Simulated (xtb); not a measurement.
The xtb input:
```
$ xtb mol.xyz --gfn 0 --json

# file mol.xyz
13

C      2.21962045    -0.20119725     0.32306914
C      0.98163898    -0.30214099    -0.55771797
C      0.00068743    -1.41056655    -0.11302139
O     -1.14775836    -0.70655632     0.31379241
C     -0.99913214     0.61285870     0.09602670
O     -1.82020526     1.42927110     0.34772876
O      0.19791475     0.87896721    -0.44708861
H      1.93226486    -0.08500498     1.36560091
H      2.80798888     0.66293656     0.02789304
H      2.82287087    -1.09801268     0.21288145
H      1.27127867    -0.40860893    -1.60890713
H     -0.27919273    -2.08336269    -0.92859904
H      0.38829187    -1.99512678     0.72553141
```

Problem. What does this run give for the HOMO-LUMO gap, total energy, partial charges in atom order?

Solution. 
The HOMO-LUMO gap is 5.53 eV and the total energy is -21.6185 Eh. The partial charges in atom order is C1 -0.44, C2 0.19, C3 -0.02, O4 -0.40, C5 0.84, O6 -0.53, O7 -0.43, H8 0.18, H9 0.19, H10 0.15, H11 0.07, H12 0.10, H13 0.10.
